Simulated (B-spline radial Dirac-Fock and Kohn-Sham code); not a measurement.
Ionisation of each subshell: Am³⁶⁺

System: the Am³⁶⁺ ion in the configuration 1s2 2s2 2p6 3s2 3p6 3d10 4s2 4p6 4d10 4f13; nuclear rms radius 5.9048 fm (A = 243).

Input file task.json (cfg lists n, l and occupation; rrms is the nuclear radius in fm):

```json
{"items": [{
  "Z": 95,
  "q": 36,
  "cfg": [[1, 0, 2], [2, 0, 2], [2, 1, 6], [3, 0, 2], [3, 1, 6], [3, 2, 10], [4, 0, 2], [4, 1, 6], [4, 2, 10], [4, 3, 13]],
  "A": 243,
  "rrms": 5.9048,
  "do": ["binding"]
}]}
```

Command: `python xray_run.py task.json out`

Calculated with an atomic code on a B-spline grid, using Dirac-Fock energy differences between relaxed states, corrected for Breit and QED terms. The model has no electron correlation. Energies are counted from the vacuum level.

All terms are in eV, carry their sign (relaxation lowers the binding energy) and add up to the binding energy; ⟨r⟩ is the mean radius of the orbital in the initial state.

| subshell | −ε (Koopmans) | relaxation | Breit | self-energy | vacuum polarisation | binding energy | ⟨r⟩ (bohr) |
| --- | --- | --- | --- | --- | --- | --- | --- |
| K (1s) | 127131.2 | -87.62 | -536.16 | -389.55 | 101.94 | 126219.8 | 0.013 |
| L1 (2s) | 25201.0 | -45.64 | -68.10 | -65.25 | 16.54 | 25038.6 | 0.054 |
| L2 (2p1/2) | 24349.6 | -51.47 | -112.63 | -6.87 | 2.20 | 24180.8 | 0.043 |
| L3 (2p3/2) | 19845.6 | -45.00 | -58.79 | -6.16 | -0.46 | 19735.2 | 0.054 |
| M1 (3s) | 7376.2 | -19.86 | -14.23 | -15.47 | 3.92 | 7330.6 | 0.140 |
| M2 (3p1/2) | 6989.6 | -21.38 | -23.61 | -2.11 | 0.59 | 6943.1 | 0.131 |
| M3 (3p3/2) | 5928.1 | -18.12 | -11.73 | -1.74 | -0.13 | 5896.4 | 0.150 |
| M4 (3d3/2) | 5325.7 | -21.52 | -10.67 | 0.84 | -0.15 | 5294.2 | 0.129 |
| M5 (3d5/2) | 5115.3 | -20.45 | -7.27 | 0.31 | -0.14 | 5087.8 | 0.135 |
| N1 (4s) | 2770.5 | -4.29 | -3.90 | -4.34 | 1.11 | 2759.1 | 0.300 |
| N2 (4p1/2) | 2593.1 | -4.49 | -6.28 | -0.58 | 0.17 | 2581.9 | 0.297 |
| N3 (4p3/2) | 2298.8 | -3.36 | -2.94 | -0.48 | -0.04 | 2291.9 | 0.330 |
| N4 (4d3/2) | 2016.8 | -3.72 | -2.41 | 0.20 | -0.04 | 2010.9 | 0.323 |
| N5 (4d5/2) | 1961.8 | -3.37 | -1.54 | 0.07 | -0.03 | 1956.9 | 0.333 |
| N6,7 (4f) | 1588.0 | -4.07 | -0.50 | 0.15 | -0.02 | ? | 0.318 |

Q: Which binding energy belongs in the row of N6,7 (4f)?

A: 1583.5 eV, the sum of the terms in that row (to rounding).

For the deepest level, K (1s), the Breit terms make up -0.425 % of the binding energy, QED -0.228 % and orbital relaxation -0.069 %.

Spin-orbit splittings: 2p 4445.6 eV, 3p 1046.7 eV, 3d 206.4 eV, 4p 289.9 eV, 4d 53.97 eV.

Going to the tabulated ground configuration of the next ion removes an electron from N6,7 (4f), computed at 1583.5 eV. NIST lists 1490 ± 70 eV as the ionisation energy of this species (theoretical), -93.54 eV from the computed value. Where a p, d or f shell is open in either ion the computed value averages over both j values and all terms, while the table refers to the lowest levels; that difference holds spin-orbit splitting (largest in heavy or highly charged ions), term energies where several electrons share open shells, and correlation, and it can reach 10 % or more.
